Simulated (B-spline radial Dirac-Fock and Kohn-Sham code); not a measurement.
# X-ray lines that fill the K vacancy in Cf⁺

System: the Cf⁺ ion, configuration [Rn] 5f10 7s1.

Calculated with a radial finite-basis atomic code, using a relativistic independent-particle model: LDA orbitals of the hole state, radiative multipoles to third order, Auger rates from the Coulomb interaction with a continuum orbital, Dirac-Fock energies.

```tsv
line	multipole	energy (eV)	rate (s⁻¹)	share (%)
K-L1	M1	108915.8	3.31e+14	0.187
Kα2	E1	109827.5	5.38e+16	30.3
Kα1	E1	115029.7	8.35e+16	47.0
K-M1	M1	128167.0	1.07e+14	0.0602
Kβ3	E1	128581.1	9.61e+15	5.41
Kβ1	E1	129809.3	1.92e+16	10.8
Kβ5''	E2	130449.3	3.91e+14	0.220
Kβ5'	E2	130686.1	4.29e+14	0.241
K-N1	M1	133114.5	3.20e+13	0.0180
Kβ2''	E1	133305.4	2.45e+15	1.38
Kβ2'	E1	133638.5	5.14e+15	2.89
K-N4	E2	133939.4	1.20e+14	0.0678
K-N5	E2	133999.2	1.33e+14	0.0748
K-O2	E1	134592.9	6.28e+14	0.353
K-O3	E1	134676.0	1.31e+15	0.739
K-O4	E2	134794.1	2.73e+13	0.0154
K-O5	E2	134806.6	2.98e+13	0.0168
K-P2	E1	134901.0	1.07e+14	0.0604
K-P3	E1	134914.5	1.98e+14	0.111
```

The listed lines hold 100.0 % of the radiative rate. The radiative width is 117 eV in the length form and 120 eV in the velocity form; the two differ because the transition energies are not eigenvalue differences of the potential that gave the orbitals. Kα2/Kα1 is 0.644 and Kβ/Kα is 0.291.
